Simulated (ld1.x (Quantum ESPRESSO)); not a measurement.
## Building the TM potential for U (Wu–Cohen, fully relativistic).

Input for ld1.x (Quantum ESPRESSO) 7.5:

```
&input
   title='U', zed=92., rel=2, dft='WC', iswitch=3,
   config='[Rn] 5f3 6d2 7s1 7p0', rel_dist='average',
   nld=7, rlderiv=3.40, eminld=-5.0, emaxld=5.0, deld=0.02
 /
 &inputp
   pseudotype=2, tm=.true., lloc=2,
   nlcc=.false.,
   file_pseudopw='U.UPF', file_wfcaegen='ae.wfc', file_wfcncgen='nc.wfc', file_beta='beta', file_chi='chi'
 /
4
6S  1  0   2.00   0.00  1.55  1.55  0.0
6P  2  1   6.00   0.00  0.80  0.80  0.0
5F  4  3   3.00   0.00  1.95  1.95  0.0
6D  3  2   2.00   0.00  3.15  3.15  0.0
 &test
   configts(1)='5f3 6s2 6p6 6d2 7s1 7p0'
 /
```

Command:

```bash
ld1.x < U.in > U.out
```

Output (shortened: banner, matrices, multipoles, cross overlaps and the repeated all-electron block are left out):

```
[... start of the log left out ...]
       no projector for channel:   2
     R is outside the sphere for l=    3 j= 2.50
     R is outside the sphere for l=    3 j= 3.50

     ---------------------- Testing the pseudopotential ----------------------

     U
     dirac relativistic calculation

     atomic number is 92.00   valence charge is 14.00
     dft =WC   lsd =0 sic =0 latt =0  beta=0.20 tr2=1.0E-14
     mesh =1291 r(mesh) =  99.80432 xmin = -7.00 dx = 0.01250

     n l  j  nl             e AE (Ry)       e PS (Ry)    De AE-PS (Ry)
     4 3 2.5 5F   1( 1.29)       -0.21265       -0.00574       -0.20691  !
     4 3 3.5 5F   1( 1.71)       -0.15237       -0.00411       -0.14825  !
     1 0 0.5 6S   1( 2.00)       -3.43771       -3.66601        0.22830  !
     2 1 0.5 6P   1( 2.00)       -2.13866       -2.13866        0.00000
     2 1 1.5 6P   1( 4.00)       -1.48977       -1.48977        0.00000
     3 2 1.5 6D   1( 0.80)       -0.16005       -0.00000       -0.16005  !
     3 2 2.5 6D   1( 1.20)       -0.12665       -0.00000       -0.12665  !
     2 0 0.5 7S   1( 1.00)       -0.29028       -0.02613       -0.26415  !
     3 1 0.5 7P   1( 0.00)       -0.10146       -0.10146        0.00000
     3 1 1.5 7P   1( 0.00)       -0.06293       -0.06293        0.00000

     eps = 1.3E-02  iter =201

     Etot =  -56162.306144 Ry,  -28081.153072 Ha, -764127.102474 eV
     Etotps =   -18.217752 Ry,      -9.108876 Ha,    -247.865138 eV

     Ekin =      -9.727835 Ry,      -4.863918 Ha,    -132.353938 eV
     Encl =      -8.714697 Ry,      -4.357349 Ha,    -118.569498 eV
     Ehrt =       0.761789 Ry,       0.380894 Ha,      10.364664 eV
     Ecxc =      -0.537008 Ry,      -0.268504 Ha,      -7.306366 eV

     ---------------------- End of pseudopotential test ----------------------
```

The run took about 6.1 s on one core of a shared server CPU.
